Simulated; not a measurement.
Values are calculated unless marked as measured or tabulated.
Problem. The mean radii <r> (bohr) of the occupied orbitals of an atom or ion are listed with their occupations. Level of theory: scalar-relativistic Kohn-Sham, PBE, spin-unpolarised, spherical densities, point nucleus (a radial shooting solver on a logarithmic mesh with Libxc functionals).

| orbital | occ. | <r> |
|---|---|---|
| 1s | 2 | 0.01277 |
| 2s | 2 | 0.05350 |
| 2p | 6 | 0.05048 |
| 3s | 2 | 0.1358 |
| 3p | 6 | 0.1400 |
| 3d | 10 | 0.1267 |

Name the element and its charge.

Solution. Z = 96, curium, charge +68: Cm68+ in [Ar] 3d10. The 1s radius gives Z: for a bare nucleus <r> = (2 gamma + 1)/(2Z) with gamma = sqrt(1 - (Z/c)^2), 0.01264 bohr for Z = 96, and screening makes it slightly larger (0.01277 here). The occupations add up to 28, and the charge is Z minus that.

Run time: the calculation behind this took 0.12 s (wall time) on one thread (processor not recorded).
